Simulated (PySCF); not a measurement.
H4BNO2, singlet, geometry from GFN2-xTB, with bond 5-4 at 2.4 times its length. Base run: PySCF with CASSCF(4,6)/6-31G*.

Here is a job for PySCF.
```python
from pyscf import gto, scf, mcscf
import numpy

mol = gto.Mole()
mol.atom = '''
    B    -0.004511    0.000877   -0.002660
    O    -0.891115   -1.038905   -0.128237
    H    -1.690548   -0.841527   -0.613355
    O    -0.212842    1.253533   -0.522692
    H    -2.187823    1.536815   -1.654211
    N     1.185243   -0.230432    0.698857
    H     1.878402    0.480108    0.830581
    H     1.405404   -1.118537    1.105657
'''
mol.basis = '6-31g*'
mol.charge = 0
mol.spin = 0
mol.verbose = 4
mol.build()

mf = scf.RHF(mol)
mf.kernel()
mc = mcscf.CASSCF(mf, 6, 4)
mc.fix_spin_(ss=0.0)
mc.kernel()
occ = numpy.linalg.eigvalsh(mc.fcisolver.make_rdm1(mc.ci, mc.ncas, mc.nelecas))[::-1]
ss = mc.fcisolver.spin_square(mc.ci, mc.ncas, mc.nelecas)[0]
print('natural occupations', occ.round(4), ' <S^2>', round(ss, 4))
```

Each row names what was changed in the base input (with any setting that the change needs).

| change | ΔE vs base (kcal/mol) | natural occupations | <S^2> of the state | core-seconds (rough) | outcome |
|---|---|---|---|---|---|
| base | 0.000 | 1.98 1.35 0.65 0.01 0.00 0.00 | 0.00 | 6 | converged |
| orbitals = fixed (CASCI); correction = SC-NEVPT2 | ___ | 2.00 1.42 0.58 0.00 0.00 0.00 | 0.00 | 0.7 | converged |
| start = MP2 natural orbitals | ___ | ___ | 0.00 | 20 | converged |
| active space = 2 electrons, 2 orbitals | 12.38 | 1.35 0.65 | 0.00 | 1 | converged |
| active space = 4 electrons, 4 orbitals | 8.64 | 2.00 1.35 0.65 0.00 | 0.00 | 5 | converged |
| state_average = 2 states | ___ | - | - | 5 | converged |
| orbitals = fixed (CASCI) | 28.36 | 2.00 1.42 0.58 0.00 0.00 0.00 | 0.00 | 0.5 | converged |
| active space = 8 electrons, 9 orbitals | - | - | - | - | not converged |
| solver = newton | 0.000 | 1.98 1.35 0.65 0.01 0.00 0.00 | 0.00 | 6 | converged |
| conv_tol = 1e-5 | 1.19 | 1.98 1.35 0.65 0.01 0.00 0.00 | 0.00 | 4 | converged |
| correction = SC-NEVPT2 | -331.1 | 1.98 1.35 0.65 0.01 0.00 0.00 | 0.00 | 7 | converged |

Q: What belongs in the gaps?

A: 
- orbitals = fixed (CASCI); correction = SC-NEVPT2, ΔE vs base (kcal/mol): -335.7
- start = MP2 natural orbitals, ΔE vs base (kcal/mol): -5.21
- start = MP2 natural orbitals, natural occupations: 1.98 1.37 0.63 0.01 0.00 0.00
- state_average = 2 states, ΔE vs base (kcal/mol): -2.48

Active orbitals are taken around the Fermi level unless the row says otherwise; CASSCF can end in different local minima, and two programs can end on different orbitals. State-averaged rows give the lowest state.
